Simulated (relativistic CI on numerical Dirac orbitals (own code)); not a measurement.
Computed by Dirac-Coulomb-Breit CI, separate exchange-only KLI orbitals for each configuration, model QED (radiative potential, 1s self-energy scaled to tabulated hydrogen-like ionisation energies), unscaled Slater integrals (own radial code, finite nucleus).

CI space (outside the closed core 1s2): 2s2.2p4, 2s.2p5, 2p6, 2s2.2p3.3s, 2s2.2p3.3p, 2p5.3s, 2s2.2p3.3d, 2p5.3p, 2p5.3d, 2s.2p4.3s, 2s.2p4.3p, 2s.2p4.3d, 2s2.2p3.4s, 2s2.2p3.4p, 2s2.2p3.4d, 2s2.2p3.4f, 2s2.2p2.3s2, 2s2.2p2.3s.3p, 2s2.2p3.5s, 2s2.2p2.3s.3d, 2s2.2p3.5p, 2s2.2p2.3p2, 2s2.2p3.5d, 2s2.2p3.5f, 2s2.2p3.5g, 2s2.2p2.3p.3d, 2s.2p4.4s, 2s.2p4.4p, 2s.2p3.3s2, 2s2.2p2.3d2, 2s.2p4.4d, 2s.2p4.4f, 2s.2p3.3s.3p, 2s.2p3.3s.3d, 2s.2p3.3p2, 2s.2p3.3p.3d. Levels of other configurations are missing.

At this charge energies of transitions that change n are usually good to better than 1 %, and those within a shell (Δn = 0) to a few per cent.

Outline of the computed level scheme of Cm LXXXIX. Lowest level of each configuration: 2s2.2p4 3P_2 at 0.0 eV; 2s.2p5 3P°_2 at 5513.1 eV; 2p6 1S_0 at 11206.7 eV; 2s2.2p3.3s 3P°_2 at 14385.7 eV; 2s2.2p3.3p 3D_2 at 14575.9 eV; 2s2.2p3.3d 3D°_2 at 16149.2 eV; 2s.2p4.3s 5P_3 at 19803.1 eV; 2s.2p4.3p 3D°_3 at 20001.5 eV.

Some strong electric-dipole decays among the lowest 45 levels: 2s2.2p3.3d 3D°_3 → 2s2.2p4 3P_2 (6.9e+15 s⁻¹); 2s2.2p3.3d 1P°_1 → 2s2.2p4 1S_0 (4.3e+15 s⁻¹); 2s2.2p3.3d 3D°_2 → 2s2.2p4 3P_2 (3.1e+15 s⁻¹); 2s.2p4.3p 3D°_3 → 2s2.2p4 3P_2 (1.6e+15 s⁻¹); 2s.2p4.3s 3P_2 → 2s.2p5 3P°_2 (8.2e+14 s⁻¹); 2s2.2p3.3s 1D°_2 → 2s2.2p4 1D_2 (8.2e+14 s⁻¹); 2s2.2p3.3d 3D°_1 → 2s2.2p4 3P_2 (7.9e+14 s⁻¹); 2s2.2p3.3s 3S°_1 → 2s2.2p4 3P_1 (7.7e+14 s⁻¹).

LS names give the leading component of a level, which can be under half, so a name can repeat, a term be missing and a line seem to break the LS rules.

The calculation behind this needed 4.7 s of wall time on one thread (processor not recorded).
